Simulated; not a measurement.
Species: U LXXVIII. Configuration: [Ne] 3s2 3p3 (the NIST ground configuration). All-electron calculation, non-relativistic Kohn-Sham, LDA (Slater exchange, Perdew-Wang correlation), spin-unpolarised, spherical densities, point nucleus; relativity is left out, which matters for an element this heavy. Program: a radial shooting solver on a logarithmic mesh with Libxc functionals.

Radial electron density D(r) = 4 pi r^2 rho(r):

r (bohr),D(r) (e/bohr)
0.001802,16.43
0.002015,19.76
0.002236,23.36
0.002501,27.84
0.002775,32.59
0.003104,38.39
0.003444,44.41
0.003852,51.55
0.004309,59.32
0.004781,67.00
0.005348,75.59
0.005934,83.66
0.006637,92.14
0.007364,99.51
0.008237,106.5
0.00914,111.7
0.01022,115.7
0.01143,117.6
0.01269,117.5
0.01419,115.7
0.01575,112.6
0.01761,108.8
0.01954,105.7
0.02186,103.9
0.02426,104.7
0.02713,108.7
0.03035,115.9
0.03367,124.7
0.03766,134.6
0.04179,141.8
0.04674,144.8
0.05186,141.3
0.05801,130.1
0.06437,113.7
0.072,92.65
0.08053,72.23
0.08936,57.41
0.09995,48.07
0.1109,45.23
0.124,45.76
0.1376,46.15
0.154,43.43
0.1708,37.12
0.1911,27.51
0.2137,17.54
0.2371,9.966
0.2652,4.565
0.2943,1.858
0.3292,0.5748
0.3653,0.1569
0.4086,0.03022
0.4533,0.005079
0.5071,0.0005492

D(r) has 3 maxima, at r = 0.0120, 0.0467, 0.134 bohr, and minima at 0.0224, 0.114 bohr, inside which lie 2.02, 10.66 electrons.

Time and hardware: the run behind this needed 0.05 s of wall time on one thread (processor not recorded).
